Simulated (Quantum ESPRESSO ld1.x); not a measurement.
Am VIII, configuration [Hg] 5f3 6p5.

All-electron calculation, Dirac Kohn-Sham, LDA (Slater exchange, Perdew-Zunger correlation), spin-unpolarised, spherical densities, point nucleus; open shells fill j = l - 1/2 first. Program: ld1.x of Quantum ESPRESSO 7.5.

Energy parts (Ry):
| part | energy |
|---|---|
| total | -60990.12 |
| kinetic | 76276.64 |
| electron-nucleus | -158291.61 |
| Hartree | 22003.91 |
| exchange-correlation | -979.06 |

Orbitals (lengths in bohr, moments of r in powers of bohr; <r^-3> diverges for s and p1/2):
| orbital | occ. | eigenvalue (Ry) | <r^4> | <1/r> | <r^-3> |
|---|---|---|---|---|---|
| 1s1/2 | 2 | -9212.61 | 1.645e-07 | 130.6 | - |
| 2s1/2 | 2 | -1747.68 | 0.00002196 | 33.22 | - |
| 2p1/2 | 2 | -1687.03 | 0.00001245 | 33.08 | - |
| 2p3/2 | 4 | -1356.71 | 0.00002486 | 23.65 | 39700 |
| 3s1/2 | 2 | -451.133 | 0.0007808 | 12.03 | - |
| 3p1/2 | 2 | -423.611 | 0.0006587 | 11.91 | - |
| 3p3/2 | 4 | -346.859 | 0.001089 | 9.412 | 9983 |
| 3d3/2 | 4 | -303.894 | 0.0006829 | 9.319 | 1784 |
| 3d5/2 | 6 | -288.614 | 0.0007869 | 8.832 | 1346 |
| 4s1/2 | 2 | -122.408 | 0.01559 | 5.160 | - |
| 4p1/2 | 2 | -109.915 | 0.01575 | 5.044 | - |
| 4p3/2 | 4 | -89.5477 | 0.02479 | 4.181 | 2683 |
| 4d3/2 | 4 | -69.8465 | 0.02547 | 4.007 | 453.3 |
| 4d5/2 | 6 | -66.1432 | 0.02880 | 3.835 | 332.5 |
| 4f5/2 | 6 | -40.1947 | 0.02889 | 3.583 | 83.85 |
| 4f7/2 | 8 | -39.2019 | 0.03063 | 3.519 | 78.13 |
| 5s1/2 | 2 | -33.1290 | 0.2656 | 2.323 | - |
| 5p1/2 | 2 | -28.1396 | 0.3126 | 2.210 | - |
| 5p3/2 | 4 | -23.0470 | 0.4916 | 1.889 | 669.9 |
| 5d3/2 | 4 | -15.7287 | 0.7670 | 1.679 | 96.40 |
| 5d5/2 | 6 | -14.9542 | 0.8707 | 1.614 | 69.86 |
| 5f5/2 | 3 | -6.94412 | 3.030 | 1.202 | 10.56 |
| 5f7/2 | 0 | -6.82368 | 3.226 | 1.180 | 9.745 |
| 6s1/2 | 2 | -10.1996 | 4.833 | 1.041 | - |
| 6p1/2 | 2 | -8.56441 | 6.662 | 0.9543 | - |
| 6p3/2 | 3 | -7.47345 | 10.21 | 0.8353 | 143.8 |

The highest occupied level is 5f5/2 at -94.480 eV. Summed over all electrons, <r^2> = 36.46 bohr^2, which gives a Langevin (diamagnetic) susceptibility term of -28.9 x 10^-6 cm^3/mol.

The calculation behind this took 0.75 s of wall time on one thread (processor not recorded).
